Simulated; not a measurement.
Species: Db+. Configuration: [Rn] 5f13.5 6d2.5 7s2 (fractional occupations, a model configuration). Method: scalar-relativistic Kohn-Sham, r2SCAN, spin-unpolarised, spherical densities, finite nucleus; meta-GGA in the generalised Kohn-Sham scheme; Fermi nuclear charge, rms radius 5.96 fm (estimated from 0.836 A^(1/3) + 0.57 fm); computed with a radial shooting solver on a logarithmic mesh with Libxc functionals.

Radial electron density D(r) = 4 pi r^2 rho(r):

| r (bohr) | D(r) (e/bohr) |
|---|---|
| 0.001674 | 77.66 |
| 0.002288 | 101.8 |
| 0.003125 | 126.9 |
| 0.004269 | 148.3 |
| 0.005833 | 159.5 |
| 0.007968 | 156.0 |
| 0.01089 | 142.7 |
| 0.01499 | 137.7 |
| 0.02048 | 161.5 |
| 0.02798 | 202.8 |
| 0.03822 | 212.4 |
| 0.05222 | 179.1 |
| 0.07134 | 178.9 |
| 0.09746 | 212.5 |
| 0.1342 | 170.0 |
| 0.1834 | 142.3 |
| 0.2505 | 160.0 |
| 0.3422 | 94.52 |
| 0.4675 | 60.39 |
| 0.6387 | 57.46 |
| 0.8726 | 34.62 |
| 1.202 | 18.11 |
| 1.642 | 8.029 |
| 2.243 | 3.209 |
| 3.064 | 1.397 |
| 4.186 | 0.3871 |
| 5.719 | 0.04188 |
| 7.813 | 0.001330 |

D(r) has 5 maxima, at r = 0.00632, 0.0344, 0.0990, 0.237, 0.544 bohr, and minima at 0.0138, 0.0613, 0.171, 0.464 bohr, inside which lie 1.80, 10.63, 30.26, 62.96 electrons.

Run time: the run behind this took 0.19 s of wall time on one thread (processor not recorded).
